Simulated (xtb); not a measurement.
F3Y, charge -1, doublet, geometry from GFN2-xTB (such geometries of metal compounds can be far from the true shape) (the multiplicity is a formal guess), atoms displaced at random by about 0.06 Å a coordinate; GFN2-xTB (xtb 6.7.1).

A correct input:

Here is a job for xtb.
```
$ xtb mol.xyz --gfn 2 --chrg -1 --uhf 1 --ohess --json

# file mol.xyz
4

Y     -0.08099138     0.06637730     0.00508834
F     -1.56841562    -1.01786181     0.13182722
F      0.05295419     1.83309081    -0.76485849
F      1.71236559    -0.72679619     0.62796284
```

It converges to -15.89332 Eh.

Edit:
```diff
-$ xtb mol.xyz --gfn 2 --chrg -1 --uhf 1 --ohess --json
+$ xtb mol.xyz --gfn 3 --chrg -1 --uhf 1 --ohess --json
```

Task: What happens when this is run?

Result: --gfn 3 names no method. The program accepts it and gives the same energy as the correct input, -15.89332 Eh, so here the slip does no harm.

Edit:
```diff
-$ xtb mol.xyz --gfn 2 --chrg -1 --uhf 1 --ohess --json
+$ xtb mol.xyz --gfn 2 --chrg -1 --uhf 1 --ohess --charge=0 --json
```

Task: What does the program do after this edit?

Result: An option is misspelt. The program ignores the option; the run is otherwise unchanged.

Edit:
```diff
-$ xtb mol.xyz --gfn 2 --chrg -1 --uhf 1 --ohess --json
+$ xtb mol.xyz --gfn 2 --chrg -1 --uhf 1 --ohess --alpb chl3 --json
```

Task: What happens when this is run?

Result: The solvent name is misspelt. The program stops before any SCF cycle: `-1- solv_model_loadInternalParam: solvent: 'chl3' is not parametrized`.
